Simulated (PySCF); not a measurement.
Compound: C₃H₅ClOSi.
Structure used (GFN2-xTB), in Å, numbered top down from 1:
```xyz
11
C3H5ClOSi angstrom
O      2.670   -0.782   -0.678
C      2.190    0.097   -0.037
Cl     3.252    1.287    0.752
C      0.783    0.373    0.220
C     -0.172   -0.413   -0.285
Si    -2.026   -0.171   -0.027
H      0.559    1.232    0.833
H      0.156   -1.253   -0.886
H     -2.536   -1.379    0.621
H     -2.629    0.002   -1.349
H     -2.241    1.008    0.809
```

Theory: TDDFT PBE0/def2-SVPD, vertical, gas phase, core orbitals frozen in the response (PySCF).

Transition dipole moments from the ground state, in atomic units and in the frame of the coordinates above (overall signs are arbitrary), for the states with f of 0.002 or more among the lowest 7:

```csv
state,E (hartree),μx,μy,μz
S3,0.2080,1.822,0.481,0.253
S4,0.2125,-0.539,0.158,0.137
S6,0.2443,-0.005,0.090,-0.127
S7,0.2621,-0.100,-0.033,-0.019
```

**Question.** Work out the oscillator strengths.

**Answer.** f = (2/3) ΔE |μ|² with ΔE in hartree (27.2114 eV).

```tsv
state	|μ|² (au)	|μ| (D)	f
S3	3.616	4.83	0.501
S4	0.334	1.47	0.047
S6	0.024	0.40	0.004
S7	0.012	0.27	0.002
```

**Question.** What is the point group, and which symmetry does each of these states have?

**Answer.** Cs. The ground state is totally symmetric, so the direction of μ fixes the label. Polarised normal to the mirror plane, so A″: S6. Polarised in the mirror plane, so A′: S3, S4 and S7.

**Question.** What angle do the transition dipoles of S3 and S4 make?

**Answer.** |cos θ| = |μa·μb| / (|μa| |μb|) = 0.79, so θ ≈ 38° (taken between 0 and 90°, since the signs are arbitrary).

**Question.** What peak molar absorption coefficient would the strongest computed level give as a lone Gaussian band 0.3 eV wide at half height?

**Answer.** ε(max) = 2.175×10⁸ f / FWHM, with the width in cm⁻¹. S3: 2.175×10⁸ × 0.5015 / 2420 ≈ 45000 L mol⁻¹ cm⁻¹.

One conformer stands for the species.

The TDDFT PBE0/def2-SVPD run behind this (11 atoms in its input) took 44 s of wall time on one thread (processor not recorded).
